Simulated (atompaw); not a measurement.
Scattering properties, PAW (atompaw) potential for barium (Ba)

Ba, PAW, made with atompaw 4.2.0.5 (PBE, scalar-relativistic). Core [Kr] 4d10, reference 5s2 5p6 5d0 6s1.75 6p0.25. Waves: 5s (bound); 6s (bound); 5p (bound); 6p (bound); 5d (bound, empty); 5d channel at 0.3 Ry. Local part: bessel scheme, radius 2.40 bohr. Core correction: smooth core density matched at 2.55 bohr. Augmentation charge: besselshape compensation charge, radius 2.55 bohr; PAW radius 3.00 bohr; waves and projectors: bloechl.

The phase is arctan(r·u′/u) with u = r·R(r), unwrapped; energies in Ry, scanned from -4 to 5 Ry. A pole is an energy at which the radial function vanishes at the test radius. The pseudo phase is shifted by a multiple of π to meet the all-electron one at the reference energy, and phase errors are pseudo minus all-electron; the curves can meet again beyond the range given. Levels narrower than the energy grid can be missing from the lists of poles.

| channel | radius (bohr) | reference energy (Ry) | poles, all-electron | poles, pseudo | unbroken range about the reference energy with phases within 0.05 rad | phase error 1 Ry above the reference energy (rad) |
| --- | --- | --- | --- | --- | --- | --- |
| s | 3.01 | -0.25 | -2.36, 3.23 | -2.36, 2.97 | below 3.8 | -0.013 |
| p | 3.01 | -0.10 | -1.08, 4.45 | -1.08, 4.27 | the whole range | -0.001 |
| d | 3.01 | -0.16 | 0.88 | 0.85, 1.24 | below 1.0 | -0.004 |

Phases in the p channel:

```json
{"E (Ry)": "-4.00", "all-electron": "1.379", "pseudo": "1.379"}
{"E (Ry)": "-3.76", "all-electron": "1.370", "pseudo": "1.370"}
{"E (Ry)": "-3.52", "all-electron": "1.359", "pseudo": "1.359"}
{"E (Ry)": "-3.28", "all-electron": "1.346", "pseudo": "1.346"}
{"E (Ry)": "-3.04", "all-electron": "1.330", "pseudo": "1.330"}
{"E (Ry)": "-2.80", "all-electron": "1.309", "pseudo": "1.309"}
{"E (Ry)": "-2.56", "all-electron": "1.280", "pseudo": "1.280"}
{"E (Ry)": "-2.32", "all-electron": "1.235", "pseudo": "1.235"}
{"E (Ry)": "-2.08", "all-electron": "1.154", "pseudo": "1.153"}
{"E (Ry)": "-1.84", "all-electron": "0.948", "pseudo": "0.947"}
{"E (Ry)": "-1.60", "all-electron": "-0.076", "pseudo": "-0.076"}
{"E (Ry)": "-1.36", "all-electron": "-1.306", "pseudo": "-1.306"}
{"E (Ry)": "-1.12", "all-electron": "-1.552", "pseudo": "-1.552"}
{"E (Ry)": "-0.88", "all-electron": "-1.649", "pseudo": "-1.649"}
{"E (Ry)": "-0.64", "all-electron": "-1.708", "pseudo": "-1.708"}
{"E (Ry)": "-0.40", "all-electron": "-1.755", "pseudo": "-1.755"}
{"E (Ry)": "-0.16", "all-electron": "-1.800", "pseudo": "-1.800"}
{"E (Ry)": "0.08", "all-electron": "-1.849", "pseudo": "-1.849"}
{"E (Ry)": "0.32", "all-electron": "-1.908", "pseudo": "-1.908"}
{"E (Ry)": "0.56", "all-electron": "-1.989", "pseudo": "-1.989"}
{"E (Ry)": "0.80", "all-electron": "-2.109", "pseudo": "-2.110"}
{"E (Ry)": "1.04", "all-electron": "-2.312", "pseudo": "-2.314"}
{"E (Ry)": "1.28", "all-electron": "-2.688", "pseudo": "-2.696"}
{"E (Ry)": "1.52", "all-electron": "-3.299", "pseudo": "-3.316"}
{"E (Ry)": "1.76", "all-electron": "-3.855", "pseudo": "-3.871"}
{"E (Ry)": "2.00", "all-electron": "-4.169", "pseudo": "-4.181"}
{"E (Ry)": "2.24", "all-electron": "-4.340", "pseudo": "-4.350"}
{"E (Ry)": "2.48", "all-electron": "-4.444", "pseudo": "-4.452"}
{"E (Ry)": "2.72", "all-electron": "-4.512", "pseudo": "-4.521"}
{"E (Ry)": "2.96", "all-electron": "-4.561", "pseudo": "-4.569"}
{"E (Ry)": "3.20", "all-electron": "-4.599", "pseudo": "-4.607"}
{"E (Ry)": "3.44", "all-electron": "-4.628", "pseudo": "-4.637"}
{"E (Ry)": "3.68", "all-electron": "-4.653", "pseudo": "-4.662"}
{"E (Ry)": "3.92", "all-electron": "-4.674", "pseudo": "-4.684"}
{"E (Ry)": "4.16", "all-electron": "-4.692", "pseudo": "-4.704"}
{"E (Ry)": "4.40", "all-electron": "-4.709", "pseudo": "-4.722"}
{"E (Ry)": "4.64", "all-electron": "-4.725", "pseudo": "-4.740"}
{"E (Ry)": "4.88", "all-electron": "-4.739", "pseudo": "-4.758"}
```

The atompaw run behind this needed 7.2 s (wall time) on one thread (processor not recorded).
